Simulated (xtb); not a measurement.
xtb input (GFN1-xTB):

```bash
xtb mol.xyz --gfn 1 --sp --chrg 0 --uhf 1
```
mol.xyz:
```
5

B      0.09430468    -0.35799188    -1.21042210
H     -0.60782282     0.07899554    -2.06759902
H      0.87309333    -1.22082555    -1.47607758
P     -0.13240901     0.18225991     0.57830281
H      1.24934115     0.19789069     0.92124490
```

Output:

```
-----------------------------------------------------------
     |                   =====================                   |
     |                           x T B                           |
     |                   =====================                   |
     |                         S. Grimme                         |
     |          Mulliken Center for Theoretical Chemistry        |
     |                    University of Bonn                     |
      -----------------------------------------------------------

   xtb is free software: you can redistribute it and/or modify it under
   the terms of the GNU Lesser General Public License as published by
   the Free Software Foundation, either version 3 of the License, or
   (at your option) any later version.

   xtb is distributed in the hope that it will be useful,
   but WITHOUT ANY WARRANTY; without even the implied warranty of
   MERCHANTABILITY or FITNESS FOR A PARTICULAR PURPOSE.  See the
   GNU Lesser General Public License for more details.

   Cite this work as:
   * C. Bannwarth, E. Caldeweyher, S. Ehlert, A. Hansen, P. Pracht,
     J. Seibert, S. Spicher, S. Grimme, WIREs Comput. Mol. Sci., 2020, 11,
     e01493. DOI: 10.1002/wcms.1493

   for GFN2-xTB:
   * C. Bannwarth, S. Ehlert and S. Grimme., J. Chem. Theory Comput., 2019,
     15, 1652-1671. DOI: 10.1021/acs.jctc.8b01176
   for GFN1-xTB:
   * S. Grimme, C. Bannwarth, P. Shushkov, J. Chem. Theory Comput., 2017,
     13, 1989-2009. DOI: 10.1021/acs.jctc.7b00118
   for GFN0-xTB:
   * P. Pracht, E. Caldeweyher, S. Ehlert, S. Grimme, ChemRxiv, 2019, preprint.
     DOI: 10.26434/chemrxiv.8326202.v1
   for GFN-FF:
   * S. Spicher and S. Grimme, Angew. Chem. Int. Ed., 2020, 59, 15665-15673.
     DOI: 10.1002/anie.202004239

   for ALPB and GBSA implicit solvation:
   * S. Ehlert, M. Stahn, S. Spicher, S. Grimme, J. Chem. Theory Comput.,
     2021, 17, 4250-4261. DOI: 10.1021/acs.jctc.1c00471

   for ddCOSMO and CPCM-X implicit solvation:
   * M. Stahn, S. Ehlert, S. Grimme, J. Phys. Chem. A,
     2023, XX, XXXX-XXXX. DOI: 10.1021/acs.jpca.3c04382

   for DFT-D4:
   * E. Caldeweyher, C. Bannwarth and S. Grimme, J. Chem. Phys., 2017,
     147, 034112. DOI: 10.1063/1.4993215
   * E. Caldeweyher, S. Ehlert, A. Hansen, H. Neugebauer, S. Spicher,
     C. Bannwarth and S. Grimme, J. Chem. Phys., 2019, 150, 154122.
     DOI: 10.1063/1.5090222
   * E. Caldeweyher, J.-M. Mewes, S. Ehlert and S. Grimme, Phys. Chem. Chem. Phys.
     2020, 22, 8499-8512. DOI: 10.1039/D0CP00502A

   for sTDA-xTB:
   * S. Grimme and C. Bannwarth, J. Chem. Phys., 2016, 145, 054103.
     DOI: 10.1063/1.4959605

   in the mass-spec context:
   * V. Asgeirsson, C. Bauer and S. Grimme, Chem. Sci., 2017, 8, 4879.
     DOI: 10.1039/c7sc00601b
   * J. Koopman and S. Grimme, ACS Omega 2019, 4, 12, 15120-15133.
     DOI: 10.1021/acsomega.9b02011

   for metadynamics refer to:
   * S. Grimme, J. Chem. Theory Comput., 2019, 155, 2847-2862
     DOI: 10.1021/acs.jctc.9b00143

   for SPH calculations refer to:
   * S. Spicher and S. Grimme, J. Chem. Theory Comput., 2021, 17, 1701-1714
     DOI: 10.1021/acs.jctc.0c01306

   for ONIOM refer to:
   * C. Plett, A. Katbashev, S. Ehlert, S. Grimme, M. Bursch,
     Phys. Chem. Chem. Phys., 2023, 25, 17860-17868. DOI: 10.1039/D3CP02178E

   for DIPRO refer to:
   * J. Kohn, N. Gildemeister, S. Grimme, D. Fazzi, A. Hansen,
     J. Chem. Phys., 2023, just accepted.

   for PTB refer to:
   * S. Grimme, M. Mueller, A. Hansen, J. Chem. Phys., 2023, 158, 124111.
     DOI: 10.1063/5.0137838

   with help from (in alphabetical order)
   P. Atkinson, C. Bannwarth, F. Bohle, G. Brandenburg, E. Caldeweyher
   M. Checinski, S. Dohm, S. Ehlert, S. Ehrlich, I. Gerasimov, C. Hölzer
   A. Katbashev, J. Kohn, J. Koopman, C. Lavigne, S. Lehtola, F. März, M. Müller,
   F. Musil, H. Neugebauer, J. Pisarek, C. Plett, P. Pracht, F. Pultar,
   J. Seibert, P. Shushkov, S. Spicher, M. Stahn, M. Steiner, T. Strunk,
   J. Stückrath, T. Rose, and J. Unsleber

   ID    Z sym.   atoms
    1    5 B      1
    2    1 H      2, 3, 5
    3   15 P      4

           -------------------------------------------------
          |                Calculation Setup                |
           -------------------------------------------------

           -------------------------------------------------
          |                 G F N 1 - x T B                 |
           -------------------------------------------------

        Reference                      10.1021/acs.jctc.7b00118
      * Hamiltonian:
        H0-scaling (s, p, d)           1.850000    2.250000    2.000000
        zeta-weighting                 0.000000
      * Dispersion:
        s8                             2.400000
        a1                             0.630000
        a2                             5.000000
        s9                             0.000000
      * Repulsion:
        kExp                           1.500000
        rExp                           1.000000
      * Coulomb:
        alpha                          2.000000
        third order                    atomic
        anisotropic                    false
      * Halogen bond correction:
        rad-scale                      1.300000
        damping                        0.440000

          ...................................................
          :                      SETUP                      :
          :.................................................:
          :  # basis functions                  20          :
          :  # atomic orbitals                  19          :
          :  # shells                           11          :
          :  # electrons                        11          :
          :  # halogen bonds                     0          :
          :  max. iterations                   250          :
          :  Hamiltonian                  GFN1-xTB          :
          :  restarted?                      false          :
          :  GBSA solvation                  false          :
          :  PC potential                    false          :
          :  electronic temp.          300.0000000     K    :
          :  accuracy                    1.0000000          :
          :  -> integral cutoff          0.2500000E+02      :
          :  -> integral neglect         0.1000000E-07      :
          :  -> SCF convergence          0.1000000E-05 Eh   :
          :  -> wf. convergence          0.2000000E-04 e    :
          :  Broyden damping             0.4000000          :
          :  net charge                          0          :
          :  unpaired electrons                  1          :
          ...................................................

 iter      E             dE          RMSdq      gap      omega  full diag
   1     -5.4853424 -0.548534E+01  0.719E+00    2.19       0.0  T
   2     -5.5058754 -0.205330E-01  0.447E+00    3.49       1.0  T
   3     -5.5439421 -0.380667E-01  0.323E+00    2.27       1.0  T
   4     -5.5712114 -0.272693E-01  0.543E-01    2.48       1.0  T
   5     -5.5716576 -0.446186E-03  0.374E-01    2.66       1.0  T
   6     -5.5722405 -0.582884E-03  0.176E-02    2.58       2.5  T
   7     -5.5722409 -0.466959E-06  0.306E-03    2.58      14.6  T
   8     -5.5722408  0.138708E-06  0.591E-03    2.58       7.6  T
   9     -5.5722409 -0.150786E-06  0.534E-05    2.58     836.9  T
  10     -5.5722409 -0.102558E-10  0.169E-05    2.58    2650.6  T

   *** convergence criteria satisfied after 10 iterations ***

         #    Occupation            Energy/Eh            Energy/eV
      -------------------------------------------------------------
         1        2.0000           -0.7267371             -19.7755
         2        2.0000           -0.5508509             -14.9894
         3        2.0000           -0.4876930             -13.2708
         4        2.0000           -0.4561903             -12.4136
         5        2.0000           -0.4121552             -11.2153
         6        1.0000           -0.3636823              -9.8963 (HOMO)
         7                         -0.2688101              -7.3147 (LUMO)
         8                         -0.1679005              -4.5688
         9                         -0.1113645              -3.0304
        10                         -0.0727321              -1.9791
        11                         -0.0598943              -1.6298
       ...                                ...                  ...
        19                          0.9564109              26.0253
      -------------------------------------------------------------
                  HL-Gap            0.0948722 Eh            2.5816 eV
             Fermi-level           -0.3520825 Eh           -9.5807 eV

 SCC (total)                   0 d,  0 h,  0 min,  0.002 sec
 SCC setup                      ...        0 min,  0.000 sec (  2.690%)
 Dispersion                     ...        0 min,  0.000 sec (  1.352%)
 classical contributions        ...        0 min,  0.000 sec (  0.583%)
 integral evaluation            ...        0 min,  0.001 sec ( 24.252%)
 iterations                     ...        0 min,  0.001 sec ( 34.988%)
 molecular gradient             ...        0 min,  0.001 sec ( 32.263%)
 printout                       ...        0 min,  0.000 sec (  3.540%)

         :::::::::::::::::::::::::::::::::::::::::::::::::::::
         ::                     SUMMARY                     ::
         :::::::::::::::::::::::::::::::::::::::::::::::::::::
         :: total energy              -5.529279732264 Eh    ::
         :: gradient norm              0.011762690335 Eh/a0 ::
         :: HOMO-LUMO gap              2.581604407858 eV    ::
         ::.................................................::
         :: SCC energy                -5.572240929164 Eh    ::
         :: -> electrostatic           0.001158625612 Eh    ::
         :: repulsion energy           0.043945450090 Eh    ::
         :: dispersion energy         -0.000984253190 Eh    ::
         :: halogen bond corr.         0.000000000000 Eh    ::
         :: add. restraining           0.000000000000 Eh    ::
         :: total charge              -0.000000000000 e     ::
         :::::::::::::::::::::::::::::::::::::::::::::::::::::

           -------------------------------------------------
          |                Property Printout                |
           -------------------------------------------------

    * Orbital Energies and Occupations

         #    Occupation            Energy/Eh            Energy/eV
      -------------------------------------------------------------
         1        2.0000           -0.7267371             -19.7755
         2        2.0000           -0.5508509             -14.9894
         3        2.0000           -0.4876930             -13.2708
         4        2.0000           -0.4561903             -12.4136
         5        2.0000           -0.4121552             -11.2153
         6        1.0000           -0.3636823              -9.8963 (HOMO)
         7                         -0.2688101              -7.3147 (LUMO)
         8                         -0.1679005              -4.5688
         9                         -0.1113645              -3.0304
        10                         -0.0727321              -1.9791
        11                         -0.0598943              -1.6298
        12                         -0.0543802              -1.4798
        13                         -0.0362710              -0.9870
        14                          0.0070868               0.1928
        15                          0.0530089               1.4424
        16                          0.2382085               6.4820
        17                          0.4308429              11.7238
       ...                                ...                  ...
        19                          0.9564109              26.0253
Note: The following floating-point exceptions are signalling: IEEE_DENORMAL
normal termination of xtb
      -------------------------------------------------------------
                  HL-Gap            0.0948722 Eh            2.5816 eV
             Fermi-level           -0.3520825 Eh           -9.5807 eV

  Mulliken/CM5 charges         n(s)   n(p)   n(d)
     1B     0.14739 -0.08834   1.027  1.825  0.000
     2H    -0.07548  0.02850   1.075  0.000  0.000
     3H    -0.07178  0.03196   1.072  0.000  0.000
     4P    -0.02348 -0.07802   1.852  3.127  0.044
     5H     0.02335  0.10590   0.977  0.000  0.000

Wiberg/Mayer (AO) data.
largest (>0.10) Wiberg bond orders for each atom

 ---------------------------------------------------------------------------
     #   Z sym  total        # sym  WBO       # sym  WBO       # sym  WBO
 ---------------------------------------------------------------------------
     1   5 B    3.286 --     4 P    1.361     2 H    0.954     3 H    0.944
     2   1 H    1.001 --     1 B    0.954
     3   1 H    1.000 --     1 B    0.944
     4  15 P    2.419 --     1 B    1.361     5 H    0.977
     5   1 H    1.013 --     4 P    0.977
 ---------------------------------------------------------------------------

Topologies differ in total number of bonds
Writing topology from bond orders to xtbtopo.mol

 dipole moment from electron density (au)
     X       Y       Z
   0.2702  -0.0130   0.0557  total (Debye):    0.702

           -------------------------------------------------
          | TOTAL ENERGY               -5.529279732264 Eh   |
          | GRADIENT NORM               0.011762690335 Eh/α |
          | HOMO-LUMO GAP               2.581604407858 eV   |
           -------------------------------------------------

------------------------------------------------------------------------
------------------------------------------------------------------------
 total:
 SCF:
```
